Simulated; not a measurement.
Reactions of `F[SiH2]C[SiH2]Cl`.

Gas-phase electronic energies from the program, PBE0-D4/def2-TZVP geometries. CCSD(T)/CBS adds triple-zeta CCSD(T) − MP2 to the extrapolated MP2 energy (def2 sets, frozen cores). This one scheme is used for every species. DFT in def2-TZVPP. One conformer a species, not always the lowest.

```tsv
reaction	CCSD(T)/CBS(def2) (kJ/mol)
`F[SiH2]C[SiH2]Cl` + H₂O → `O[SiH2]C[SiH2]Cl` + H–F	?
`F[SiH2]C[SiH2]Cl` + H₂O → `O[SiH2]C[SiH2]F` + HCl	11
`F[SiH2]C[SiH2]Cl` + `C[SiH2]O` → `C[SiH2]O[SiH2]Cl` + `C[SiH2]F`	-117
`F[SiH2]C[SiH2]Cl` + `N[SiH2]F` → `F[SiH2]N[SiH2]Cl` + `C[SiH2]F`	-58
`F[SiH2]C[SiH2]Cl` + `NCF` → `FCN[SiH2]F` + `C[SiH2]Cl`	-55
`F[SiH2]C[SiH2]Cl` + H₂ → `C[SiH2]F` + `[SiH3]Cl`	-9
`F[SiH2]C[SiH2]Cl` + `N=C(N)S` → `N=C(S)N[SiH2]F` + `C[SiH2]Cl`	?
`F[SiH2]C[SiH2]Cl` + CH₄ → `C[SiH2]C[SiH2]F` + HCl	104
`F[SiH2]C[SiH2]Cl` + PH₃ → `P[SiH2]Cl` + `C[SiH2]F`	-11
`F[SiH2]C[SiH2]Cl` + `CN[SiH2]O` → `CN([SiH2]O)[SiH2]F` + `C[SiH2]Cl`	?
```

Q: Fill in the missing values. (Best estimate.)

A: The calculation gave: `F[SiH2]C[SiH2]Cl` + H₂O → `O[SiH2]C[SiH2]Cl` + H–F: +43.7 kJ/mol; `F[SiH2]C[SiH2]Cl` + `N=C(N)S` → `N=C(S)N[SiH2]F` + `C[SiH2]Cl`: -61.8 kJ/mol; `F[SiH2]C[SiH2]Cl` + `CN[SiH2]O` → `CN([SiH2]O)[SiH2]F` + `C[SiH2]Cl`: -72.1 kJ/mol.

Largest T1 diagnostic: 0.014, for `N=C(N)S`.

Wall times of runs on species here: PBE0-D4/def2-TZVP vibrational analysis (20 runs), 0.15 s to 5.6 min each. They ran on 2 to 4 threads of various AMD EPYC, Arm Neoverse and Intel Xeon processors (where recorded), plus one NVIDIA H100 GPU for one of the runs. Some shared hosts and GPUs; development build.
